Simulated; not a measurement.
BaCl$_{2}$, quintet, restricted open-shell, geometry from GFN2-xTB of the triplet, with the two Cl atoms unusually close together (such geometries of metal compounds can be far from the true shape) (a higher spin typed on purpose: for a closed-shell molecule this is an excited state) (core potentials on Ba).

The input:
Input:
```yaml
crystal:
  periodic: [false, false, false]
  atoms:
    - {symbol: Ba, position_ang: [0.44788765, 0.54476620, 0.61738623]}
    - {symbol: Cl, position_ang: [0.18854736, -0.67339810, -1.88635475]}
    - {symbol: Cl, position_ang: [-1.66394199, -1.12112585, -0.14738811]}
basis:
  gaussian:
    orbitals: def2-SV_P_.json
hamiltonian:
  xc: r2scan
magnetization: {spin_polarized: false, initial_magnetization: 4}
```
The basis file holds def2-SV(P) in the JSON format of the Basis Set Exchange.

Task: Estimate the number of basis functions that R2SCAN/def2-SV(P) returns for this input.

Result: 66

Task: What is the computed total energy (R2SCAN/def2-SV(P))?

Result: -945.3285 Eh

Task: Roughly what does it cost on one core?

Result: roughly 40 core-seconds.
